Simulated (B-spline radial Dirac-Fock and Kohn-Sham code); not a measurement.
What relativity does to the binding energies of No²⁺

System: nobelium as No²⁺, configuration [Rn] 5f14.

Both columns are ΔSCF binding energies of the configuration average from a B-spline atomic structure program: non-relativistic Hartree-Fock with a point nucleus, and Dirac-Fock with a finite nucleus and the Coulomb interaction alone, averaged over the two j levels with weights 2j+1.

| shell | Hartree-Fock (eV) | Dirac-Fock (eV) | shift (eV) | shift (%) |
| --- | --- | --- | --- | --- |
| 1s | 125141.4 | 150285.6 | +25144.18 | +20.09 |
| 2s | 22316.6 | 29408.3 | +7091.62 | +31.78 |
| 2p | 21639.3 | 24114.3 | +2474.98 | +11.44 |
| 3s | 5878.4 | 7738.4 | +1859.97 | +31.64 |
| 3p | 5540.5 | 6263.5 | +723.01 | +13.05 |
| 3d | 4915.6 | 4889.3 | -26.30 | -0.54 |
| 4s | 1599.6 | 2131.9 | +532.31 | +33.28 |
| 4p | 1436.6 | 1639.3 | +202.65 | +14.11 |
| 4d | 1133.3 | 1125.8 | -7.45 | -0.66 |
| 4f | 708.1 | 653.7 | -54.42 | -7.68 |
| 5s | 373.7 | 516.1 | +142.40 | +38.11 |
| 5p | 305.0 | 354.3 | +49.33 | +16.17 |
| 5d | 182.4 | 177.4 | -4.97 | -2.72 |
| 5f | 34.58 | 24.70 | -9.88 | -28.57 |
| 6s | 62.67 | 88.53 | +25.87 | +41.28 |
| 6p | 41.67 | 48.00 | +6.33 | +15.20 |

Relativity binds 1s, 2s, 2p, 3s, 3p, 4s, 4p, 5s, 5p, 6s, 6p more strongly, among those listed most of all 6s in relative terms, and 3d, 4d, 4f, 5d, 5f more weakly, because the contracted s and p shells screen the nucleus better.

Values without a named source are computed, but for edge energies of neutral atoms, which are taken from tables.
